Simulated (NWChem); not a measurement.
```tsv
	SMILES	formula	geometry optimised at
A	F/C=C(/F)[SiH3]	C2H4F2Si	PBE0/def2-SVP
B	[NH]=[Hf]([F])[Cl]	HfNHClF	PBE0/def2-SVP
C	[OH2]->[Au][O]C	CH5AuO2	PBE0/def2-SVP
D	OB(F)I	BHOIF	PBE0/def2-SVP
```

Q: Rank by dipole moment, lowest first, as NWChem gives it at B3LYP/def2-SVP; def2 core potentials past Kr. Flexible species stand in one conformer each, which need not be the lowest.

A: A (0.21 D), D (2.17 D), B (3.60 D), C (6.06 D)
